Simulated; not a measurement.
Reactions of `BN([SiH2][SiH3])[SiH2]Cl`.

Computed with an electronic-structure code on PBE0-D4/def2-TZVP structures; ΔE is electronic, products minus reactants. CCSD(T)/CBS is the MP2 limit (def2-TZVPP, def2-QZVPP) plus CCSD(T) − MP2 in def2-TZVPP, frozen cores. This one scheme is used for every species. DFT in def2-TZVPP. Elements past krypton have def2 core potentials. For As, Se, Te outer-core shells are correlated without core-valence functions, which leaves a few kJ/mol of doubt a bond. Scalar relativity is left out up to krypton. One conformer a species, not always the lowest.

| reaction | ωB97M-V (eV) | PBE0-D4 (eV) |
| --- | --- | --- |
| `BN([SiH2][SiH3])[SiH2]Cl` + `O[SiH2]O` → `O[SiH2]O[SiH2][SiH3]` + `BN[SiH2]Cl` | -0.59 | -0.56 |
| `BN([SiH2][SiH3])[SiH2]Cl` + `O[SiH2][SiH3]` → `O[SiH2][SiH2][SiH2]Cl` + `BN[SiH2][SiH3]` | 0.57 | 0.39 |
| `BN([SiH2][SiH3])[SiH2]Cl` + H₂ → BH₃ + `[SiH3][SiH2]N[SiH2]Cl` | 1.14 | 1.15 |
| `BN([SiH2][SiH3])[SiH2]Cl` + `N[Si](O)(O)F` → `O[Si](O)(F)N[SiH2]Cl` + `BN[SiH2][SiH3]` | -0.15 | -0.16 |
| `BN([SiH2][SiH3])[SiH2]Cl` + `N[SiH2][TeH]` → `B[Te][SiH2]N` + `[SiH3][SiH2]N[SiH2]Cl` | 0.58 | 0.48 |
| `BN([SiH2][SiH3])[SiH2]Cl` + `N=C[SeH]` → `N=C([SeH])[SiH2]Cl` + `BN[SiH2][SiH3]` | 0.57 | 0.51 |
| `BN([SiH2][SiH3])[SiH2]Cl` + `[SiH3]C#CS` → `[SiH3]C#CS[SiH3]` + `BN([SiH3])[SiH2]Cl` | -0.64 | -0.54 |
| `BN([SiH2][SiH3])[SiH2]Cl` + `F[SiH2][SiH3]` → `F[SiH]([SiH3])[SiH3]` + `BN([SiH3])[SiH2]Cl` | 0.01 | 0.01 |
| `BN([SiH2][SiH3])[SiH2]Cl` + `NCF` → `FCN[SiH2][SiH3]` + `BN[SiH2]Cl` | 0.01 | 0.03 |
| `BN([SiH2][SiH3])[SiH2]Cl` + `CO[AsH2]` → `CO[AsH][SiH3]` + `BN([SiH3])[SiH2]Cl` | -0.17 | -0.11 |

Q: Give the CCSD(T)/CBS values in the same order. (An estimate is asked.)

A: the program gave: -0.58, 0.55, 1.14, -0.13, 0.50, 0.55, -0.64, 0.01, 0.04, -0.17 eV.

Largest T1 diagnostic: 0.014, for `B[Te][SiH2]N`.

Wall times of runs on species here (2 to 15 atoms): CCSD(T)/def2-QZVPP single point (2 runs), 0.15 to 4.6 s each on 2 threads; B97M-V/def2-TZVPP single point (18 runs), 0.15 to 16 s each on 2 to 4 threads; PBE0-D4/def2-TZVP relaxation (25 runs), 0.15 s to 2.6 min each on 2 to 4 threads, plus one NVIDIA H100 GPU for 2 of the runs; PBE0-D4/def2-TZVP vibrational analysis (18 runs), 0.15 s to 13 min each on 2 to 4 threads. They ran on various AMD EPYC, Arm Neoverse and Intel Xeon processors (where recorded). Some hosts and some GPUs were shared, so the times are rough. The program was a development build.
